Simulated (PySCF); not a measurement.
Gas-phase equilibrium of 1 mol NH3, 11 mol H2 at 1600 K and 0.00100 bar, among 8 species (NH, N2, H, H2, N2H2, N, NH3, NH2). Only gases are allowed; each row takes one source of thermochemistry for all species, and Cantera finds the minimum.

Method: PySCF energies (xtb for GFN2) plus ideal-gas RRHO corrections (1 bar). Table values come from the NASA 1993 polynomials. † marks an energy on the PBE0/def2-TZVP geometry and frequencies; other levels use their own. Open shells (unrestricted) among the columns below: H (multiplicity 2); the rest are closed-shell singlets. GFN2 has no spin-polarisation term. B3LYP is the form with VWN-RPA correlation. The harmonic model lacks anharmonicity and excited electronic states, which grow with temperature; levels with a mode under 35 cm⁻¹ are left out.

Molecules larger than those listed are left out. Table species left out: N2H4.

Mole fractions:

```json
[
 {"thermochemistry": "table", "x H2": "0.96", "x N2": "0.038", "x H": "0.0017", "x NH3": "8.6e-9"},
 {"thermochemistry": "B3LYP/def2-TZVP†", "x H2": "0.96", "x N2": "0.038", "x H": "0.0016", "x NH3": "5.7e-9"},
 {"thermochemistry": "GFN2-xTB", "x H2": "0.96", "x N2": "0.038", "x H": "0.00018", "x NH3": "1.1e-5"},
 {"thermochemistry": "M06-2X/def2-TZVP†", "x H2": "0.96", "x N2": "0.038", "x H": "0.0022", "x NH3": "5.1e-9"},
 {"thermochemistry": "PBE/def2-TZVP†", "x H2": "0.96", "x N2": "0.038", "x H": "0.0038", "x NH3": "1.2e-8"},
 {"thermochemistry": "r2SCAN/def2-TZVP†", "x H2": "0.96", "x N2": "0.038", "x H": "0.0024", "x NH3": "1.1e-8"},
 {"thermochemistry": "ωB97X-V/def2-TZVP†", "x H2": "0.96", "x N2": "0.038", "x H": "0.0024", "x NH3": "8.2e-9"}
]
```
The most sensitive of these is NH3: it spans a factor of 10^3.3 over these rows; at this temperature one factor of ten is RT ln 10 = 31 kJ/mol.
